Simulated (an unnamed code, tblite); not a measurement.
Forces on (Me)3Hf-S-SiH3 (C₃H₁₂HfSSi) at its B3LYP-D4/def2-SVP geometry. Charge 0, multiplicity 1.

In the def2 sets Hf takes a core potential; there is no spin–orbit coupling. The xTB rows come from tblite.

GFN1-xTB (tblite), largest force 1.89 eV/Å:

```xyz
18
positions Å, forces eV/Å
Hf    0.475   -0.103   -0.210    0.013    0.009    0.891
C    -1.055   -1.617   -0.743   -0.025   -0.151   -0.177
C     2.208   -0.497   -1.528    0.126   -0.024   -0.098
C    -0.303    1.889   -0.796    0.038    0.142   -0.180
S     1.168   -0.216    2.174   -1.831    0.394    0.243
Si   -0.824    0.217    2.842    1.631   -0.355   -0.448
H    -2.033   -1.155   -0.975    0.190   -0.212    0.036
H    -0.727   -2.170   -1.646   -0.232    0.016    0.185
H    -1.222   -2.363    0.056   -0.035    0.130   -0.221
H     1.930   -0.421   -2.597    0.170   -0.044    0.231
H     2.619   -1.512   -1.366   -0.006    0.234   -0.114
H     3.028    0.225   -1.349   -0.111   -0.205   -0.118
H    -0.178    2.653   -0.007   -0.078   -0.109   -0.219
H    -1.378    1.853   -1.054    0.255    0.119    0.040
H     0.241    2.249   -1.691   -0.221    0.083    0.176
H    -0.881    1.485    3.620   -0.016   -0.556   -0.285
H    -1.682    0.383    1.620   -0.074    0.022    0.354
H    -1.387   -0.898    3.651    0.208    0.508   -0.297
```

GFN2-xTB (tblite), largest force 1.08 eV/Å:

```
Hf -0.049 0.005 -0.266
C -0.139 -0.233 -0.097
C 0.284 -0.059 -0.196
C -0.034 0.266 -0.102
S -0.664 0.154 0.840
Si 0.326 -0.071 0.091
H 0.183 -0.211 0.020
H -0.225 0.053 0.199
H -0.024 0.117 -0.195
H 0.107 -0.030 0.251
H -0.051 0.226 -0.063
H -0.148 -0.180 -0.066
H -0.062 -0.100 -0.193
H 0.250 0.120 0.024
H -0.229 0.047 0.190
H 0.134 -0.458 -0.257
H 0.034 -0.005 0.087
H 0.306 0.358 -0.266
```

PBE0-D4/def2-TZVP (unnamed code), largest force 0.41 eV/Å:

```
Hf -0.126 0.029 0.133
C -0.114 -0.130 -0.029
C 0.165 -0.034 -0.088
C -0.051 0.162 -0.033
S -0.394 0.085 -0.046
Si 0.313 -0.074 -0.193
H 0.272 -0.127 0.059
H -0.095 0.144 0.239
H 0.043 0.205 -0.220
H 0.081 -0.022 0.290
H -0.101 0.277 -0.053
H -0.215 -0.204 -0.058
H -0.036 -0.208 -0.216
H 0.296 0.008 0.066
H -0.149 -0.088 0.234
H 0.025 -0.082 -0.055
H 0.034 -0.006 0.027
H 0.053 0.065 -0.056
```

Wall time with 18 atoms in the input: PBE0-D4/def2-TZVP single point in the unnamed code, 10 s on 4 threads, on Arm Neoverse V2. The hosts were shared, and the unnamed code was a development build.
